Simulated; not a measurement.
The gradient vanishes at this geometry of CH4Cl2Si (point group Cs).

```xyz
8

C     -1.0233    -0.1429    -0.1172
Si     0.7907     0.0949     0.2182
Cl     1.8879    -1.3253    -0.8059
Cl     1.3807     1.9754    -0.4023
H     -1.2349    -0.0426    -1.1906
H     -1.3392    -1.1435     0.2118
H     -1.6093     0.6105     0.4289
H      1.1475    -0.0263     1.6572
```
Charge 0, spin multiplicity 1.

Problem. Is this stationary point a minimum or a saddle point for PBE/def2-TZVP, restricted? Give the evidence from the Hessian.

Solution. Minimum. Harmonic wavenumbers (cm⁻¹): 155, 169, 182, 238, 479, 546, 657, 722, 734, 822, 867, 1235, 1397, 1400, 2197, 2978, 3063, 3070.
